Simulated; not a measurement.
Results of a calculation; reference values are marked as such.
Question: Species: Rn72+. Configuration: [Ne] 3s2 3p2. Level of theory: scalar-relativistic Kohn-Sham, PBE, spin-polarised, spherical densities, finite nucleus; open shells are filled with parallel spins first (spin-orbit coupling, left out, can overturn this in heavy ions); Fermi nuclear charge, rms radius 5.6915 fm (a radial shooting solver on a logarithmic mesh with Libxc functionals). Some entries of the table are withheld. Estimate them.

| orbital | occ. | eigenvalue (hartree) | <r> (bohr) |
|---|---|---|---|
| 1s up | 1 | -3862.805 | 0.01504 |
| 1s down | 1 | -3862.457 | 0.01504 |
| 2s up | 1 | -890.2024 | (1) |
| 2s down | 1 | -889.9429 | (2) |
| 2p up | 3 | (3) | 0.05718 |
| 2p down | 3 | (4) | 0.05717 |
| 3s up | 1 | -360.3537 | (5) |
| 3s down | 1 | -359.1339 | (6) |
| 3p up | 2 | -331.6752 | 0.1511 |
| 3p down | 0 | -330.4704 | 0.1512 |

Answer: 
(1) 2s up <r> (bohr): 0.06258
(2) 2s down <r> (bohr): 0.06257
(3) 2p up eigenvalue (hartree): -791.5258
(4) 2p down eigenvalue (hartree): -791.1641
(5) 3s up <r> (bohr): 0.1516
(6) 3s down <r> (bohr): 0.1517

Time and hardware: the run behind this needed 0.1 s (wall time) on one thread (processor not recorded).
